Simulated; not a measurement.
One start relaxed at several levels (unnamed code in def2-TZVP with def2 ECPs; correlated levels with the program's default frozen cores; the program runs unrestricted): IrN, multiplicity 5.

```xyz
2

Ir     0.0187     0.0349    -1.0936
N     -0.0187    -0.0349     1.0936
```
Charge 0, spin multiplicity 5.

CCSD(T) started from a stationary point reached with PBE0/def2-TZVP with def2 ECPs. Bonds are judged by distance (1.2 times the sum of covalent radii, 1.32 for bridging hydrogen, 1.5 where pieces are held stiffly; atoms across a flat four-ring of two O, N, S or halogen bridges, and doubly bridged s-block atoms, are not joined).

The multiplicity alone is fixed; the levels may sit in different spatial states.

```json
[
 {"level": "PBE", "first stationary point": "minimum", "lowering from it (kcal/mol)": "0.0", "final structure": "same bonds", "point group": "C∞v", "Ir–N bonds (Å)": "1.744", "lowest mode (cm⁻¹)": "861", "rough cost (core-s, shared machine)": "20"},
 {"level": "r2SCAN", "first stationary point": "minimum", "lowering from it (kcal/mol)": "0.0", "final structure": "same bonds", "point group": "C∞v", "Ir–N bonds (Å)": "1.736", "lowest mode (cm⁻¹)": "866", "rough cost (core-s, shared machine)": "30"},
 {"level": "B3LYP (VWN5)", "first stationary point": "minimum", "lowering from it (kcal/mol)": "0.0", "final structure": "same bonds", "point group": "C∞v", "Ir–N bonds (Å)": "1.755", "lowest mode (cm⁻¹)": "819", "rough cost (core-s, shared machine)": "10"},
 {"level": "PBE0", "first stationary point": "minimum", "lowering from it (kcal/mol)": "0.0", "final structure": "same bonds", "point group": "C∞v", "Ir–N bonds (Å)": "1.737", "lowest mode (cm⁻¹)": "848", "rough cost (core-s, shared machine)": "10"},
 {"level": "CCSD(T)", "first stationary point": "minimum", "lowering from it (kcal/mol)": "0.0", "final structure": "same bonds", "point group": "C∞v", "Ir–N bonds (Å)": "…", "lowest mode (cm⁻¹)": "…", "rough cost (core-s, shared machine)": "400 (from a pre-relaxed start)"}
]
```

Task: Estimate the withheld CCSD(T) entries.

Result: 
- CCSD(T), Ir–N bonds (Å): 1.739
- CCSD(T), lowest mode (cm⁻¹): 869

Spin–orbit coupling is left out, which matters for heavy atoms.
PBE: At this level the state lies 45.2 kcal/mol above the end found at multiplicity 1.
PBE, r2SCAN, B3LYP (VWN5), PBE0: At the end point <S²> = 6.01.
r2SCAN: At this level the state lies 32.5 kcal/mol above the end found at multiplicity 1.
B3LYP (VWN5): At this level the state lies 37.9 kcal/mol above the end found at multiplicity 1.
PBE0: At this level the state lies 33.6 kcal/mol above the end found at multiplicity 1.
CCSD(T): At this level the state lies 46.7 kcal/mol above the end found at multiplicity 1.
CCSD(T): At the end point <S²> of the reference = 6.06.
CCSD(T): Frozen orbitals beyond the core potentials: 1.
CCSD(T): The T1 diagnostic is 0.058, a warning sign for a single-reference method.
